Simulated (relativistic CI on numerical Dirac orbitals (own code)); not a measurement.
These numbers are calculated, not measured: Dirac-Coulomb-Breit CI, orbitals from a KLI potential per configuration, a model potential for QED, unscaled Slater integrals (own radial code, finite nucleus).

The strongest absorption lines from the ground level of an ion, among the configurations computed and to levels below about 14100 eV (vacuum wavelength in Å, gf): 0.9916 (0.22), 1.1748 (0.069), 2.7130 (2), 2.7878 (0.29).

Problem. Which ion is it?
A. Og104+
B. Fm86+
C. Og106+
D. Mt95+

Solution. A. Og104+ has 14 electrons and the ground level 3s2 3p2 3P_0; the strongest line goes to 3s2 3p 3d 3D°_1. The pattern of lines fixes the number of electrons, and along that sequence the line energies rise steadily with the charge (about as its square where n changes within one kind of shell, about linearly where n is kept but much faster in heavy ions where fine structure, which grows about as Z⁴, sets the gap, and irregularly where shells cross), which fixes Z. Configurations outside the model, such as inner-shell arrays, can give stronger lines. At this charge energies of transitions that change n are usually good to better than 1 %, and those within a shell (Δn = 0) to a few per cent.

LS names give the leading component of a level, which can be under half, so a name can repeat, a term be missing and a line seem to break the LS rules.

Run time: the run behind this needed 0.93 s on one thread (processor not recorded).
